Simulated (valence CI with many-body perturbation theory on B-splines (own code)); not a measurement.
## Valence orbitals of Hs95+

Calculated by configuration interaction combined with many-body perturbation theory (CI+MBPT): three valence electrons over a frozen Dirac-Fock core [Ne], a basis of 11 s, 11 p, 9 d, 7 f, 5 g, 2 h, 1 i functions for each j, with the one-electron correlation potential Σ1 (screened to all orders), the two-electron term Σ2, the three-electron term Σ3, Breit, model QED; selected single and double excitations, second order for the rest (own B-spline code, finite nucleus).

The last digits are not significant, and no measured levels were compared; by estimate large intervals hold to a few tenths of a per cent, small ones and those within an open d or f shell to about a per cent.

These are the spectroscopic orbitals of the CI (the correlating ones are not listed), shaped by the core and the other valence electrons. h is the expectation value of the core's Dirac-Fock operator, without the valence repulsion; Σ1 is computed up to l = 3 at one energy for each symmetry, that of its lowest orbital but kept below the first core excitation, so for empty shells it is not the orbital's own correlation shift; Breit and QED include the response of the core.

```
Orbital  h (hartree)  Σ1 (cm⁻¹)  Breit (cm⁻¹)  QED (cm⁻¹)  ⟨r⟩ (bohr)
  3s1/2      -679.27      -9990        214730      186843      0.1072
  4s1/2      -362.28      -3335         80418       73623      0.2029
  5s1/2      -223.99      -1527         37565       35709      0.3303
  6s1/2      -151.86       -830         20758       19932      0.4887
  3p1/2      -668.45     -13877        363011       46357     0.09881
  4p1/2       -357.9      -4636        136177       17942      0.1956
  5p1/2      -221.84      -2142         62783        8733      0.3237
  6p1/2      -150.65      -1170         34765        4883      0.4829
  3p3/2      -575.37      -8475        139557       44071      0.1173
  4p3/2      -320.01      -3151         55922       18142      0.2206
  5p3/2      -202.94      -1525         33753        9135      0.3552
  6p3/2      -139.93       -856         19198        5225      0.5209
  3d3/2      -564.08     -11792        134900        -553     0.09882
  4d3/2      -315.72      -3534         51509         578      0.2032
  5d3/2      -200.85      -1608         25027         455      0.3388
  3d5/2      -546.29      -8420         63312        7184      0.1039
  4d5/2      -308.04      -2478         23087        3647      0.2095
  5d5/2      -196.89      -1131         11714        1991      0.3465
  4f5/2      -306.02      -2618          5036       -1032      0.1805
  5f5/2      -195.88      -1290          3499        -511      0.3180
  4f7/2      -302.68      -2279          1889         778      0.1838
  5f7/2      -194.16      -1109          1288         417      0.3218
  5g7/2      -194.01                      120        -303      0.2812
  5g9/2         -193                     36.8         235      0.2836
```

Among the shells of the start configuration 3s2 3p1, Σ1 is largest in size for 3p1/2, where it is 0.0095 % of h.

Lowest root of each symmetry, sizes in configuration state functions:

```csv
J,Parity,Roots,Reference,Variational,Second order,Change by selected CI (cm⁻¹),Change by second order (cm⁻¹)
1/2,even,9,57,7416,831,-16036,0
3/2,even,13,84,12186,1789,-10823,-1
5/2,even,12,78,13896,7341,-12001,-1
7/2,even,6,46,12034,14010,-12186,-2
9/2,even,3,23,8731,10258,-10756,-3
1/2,odd,9,69,7352,1816,-15474,0
3/2,odd,13,108,11827,2167,-12526,0
5/2,odd,11,100,13213,8012,-12774,-1
7/2,odd,6,70,11614,10008,-12858,-1
9/2,odd,3,34,8812,5125,-7614,-4
```

Run time: the run behind this took 98 s of wall time on one thread of Arm Neoverse V2. The host was shared with other jobs.
